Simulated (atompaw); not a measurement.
# Scattering properties, PAW (atompaw) potential for lanthanum (La)

La, PAW, made with atompaw 4.2.0.5 (LDA (PW92), scalar-relativistic). Core [Kr] 4d10, reference 4f0 5s2 5p6 5d1 6s2 6p0. Waves: 5s (bound): rc 1.90 bohr; 6s (bound): rc 3.00 bohr; 5p (bound): rc 2.20 bohr; 6p (bound, empty): rc 3.00 bohr; 5d (bound): rc 2.50 bohr; 5d channel at 2.55 Ry: rc 2.50 bohr; 4f (bound, empty): rc 1.45 bohr; 4f channel at 1.65 Ry: rc 1.45 bohr. Local part: bessel scheme, radius 2.55 bohr. Core correction: smooth core density matched at 2.10 bohr. Augmentation charge: gaussian compensation charge, radius 2.25 bohr; PAW radius 3.00 bohr; waves and projectors: custom polynom gramschmidtortho.

The phase is arctan(r·u′/u) with u = r·R(r), unwrapped; energies in Ry, scanned from -5 to 5 Ry. A pole is an energy at which the radial function vanishes at the test radius. The pseudo phase is shifted by a multiple of π to meet the all-electron one at the reference energy, and phase errors are pseudo minus all-electron; the curves can meet again beyond the range given. Levels narrower than the energy grid can be missing from the lists of poles.

```json
{"channel": "s", "radius (bohr)": "3.00", "reference energy (Ry)": "-0.28", "poles, all-electron": "-2.77, 2.92", "poles, pseudo": "-2.77, 2.74", "unbroken range about the reference energy with phases within 0.05 rad": "below 4.0", "phase error 1 Ry above the reference energy (rad)": "-0.007"}
{"channel": "p", "radius (bohr)": "3.00", "reference energy (Ry)": "-0.10", "poles, all-electron": "-1.41, 4.13", "poles, pseudo": "-1.41, 4.07", "unbroken range about the reference energy with phases within 0.05 rad": "the whole range", "phase error 1 Ry above the reference energy (rad)": "-0.001"}
{"channel": "d", "radius (bohr)": "3.00", "reference energy (Ry)": "-0.24", "poles, all-electron": "0.64", "poles, pseudo": "0.64", "unbroken range about the reference energy with phases within 0.05 rad": "the whole range", "phase error 1 Ry above the reference energy (rad)": "-0.000"}
{"channel": "f", "radius (bohr)": "3.00", "reference energy (Ry)": "-0.34", "poles, all-electron": "-0.27, 3.25", "poles, pseudo": "-0.27, 3.29", "unbroken range about the reference energy with phases within 0.05 rad": "below 4.8", "phase error 1 Ry above the reference energy (rad)": "+0.001"}
```

Phases in the f channel:

| E (Ry) | all-electron | pseudo |
| --- | --- | --- |
| -5.00 | 1.427 | 1.428 |
| -4.76 | 1.424 | 1.424 |
| -4.52 | 1.421 | 1.421 |
| -4.28 | 1.417 | 1.417 |
| -4.04 | 1.413 | 1.413 |
| -3.80 | 1.408 | 1.408 |
| -3.56 | 1.403 | 1.404 |
| -3.32 | 1.398 | 1.398 |
| -3.08 | 1.392 | 1.392 |
| -2.84 | 1.386 | 1.386 |
| -2.60 | 1.378 | 1.379 |
| -2.36 | 1.370 | 1.370 |
| -2.12 | 1.361 | 1.361 |
| -1.88 | 1.349 | 1.350 |
| -1.64 | 1.336 | 1.336 |
| -1.40 | 1.319 | 1.319 |
| -1.16 | 1.297 | 1.298 |
| -0.92 | 1.264 | 1.265 |
| -0.68 | 1.201 | 1.202 |
| -0.44 | 0.836 | 0.837 |
| -0.20 | -1.709 | -1.708 |
| 0.04 | -1.850 | -1.849 |
| 0.28 | -1.929 | -1.929 |
| 0.52 | -2.019 | -2.018 |
| 0.76 | -2.150 | -2.149 |
| 1.00 | -2.380 | -2.378 |
| 1.24 | -2.835 | -2.833 |
| 1.48 | -3.539 | -3.538 |
| 1.72 | -4.060 | -4.060 |
| 1.96 | -4.324 | -4.323 |
| 2.20 | -4.466 | -4.465 |
| 2.44 | -4.555 | -4.553 |
| 2.68 | -4.616 | -4.614 |
| 2.92 | -4.662 | -4.659 |
| 3.16 | -4.700 | -4.695 |
| 3.40 | -4.733 | -4.726 |
| 3.64 | -4.763 | -4.754 |
| 3.88 | -4.793 | -4.781 |
| 4.12 | -4.825 | -4.808 |
| 4.36 | -4.861 | -4.837 |
| 4.60 | -4.906 | -4.869 |
| 4.84 | -4.965 | -4.907 |

The atompaw run behind this took 11 s of wall time on one thread (processor not recorded).
